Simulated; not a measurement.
Values are calculated unless marked as measured or tabulated.
Li+, configuration [He].

Level of theory: Dirac Kohn-Sham, PBE, spin-unpolarised, spherical densities, finite nucleus; Fermi nuclear charge, rms radius 2.444 fm (a radial shooting solver on a logarithmic mesh with Libxc functionals).

Energy parts (hartree):
total: -7.25756
kinetic: 7.21765
electron-nucleus: -16.09297
Hartree: 3.27914
exchange-correlation: -1.66138

Orbitals (lengths in bohr, moments of r in powers of bohr; <r^-3> diverges for s and p1/2):
| orbital | occ. | eigenvalue (hartree) | <r^-3> |
|---|---|---|---|
| 1s1/2 | 2 | -2.22019 | - |

The highest occupied level is 1s1/2 at -60.414 eV. The electron density at the nucleus is 13.93 e/bohr^3.

The calculation behind this needed 0.02 s of wall time on one thread (processor not recorded).
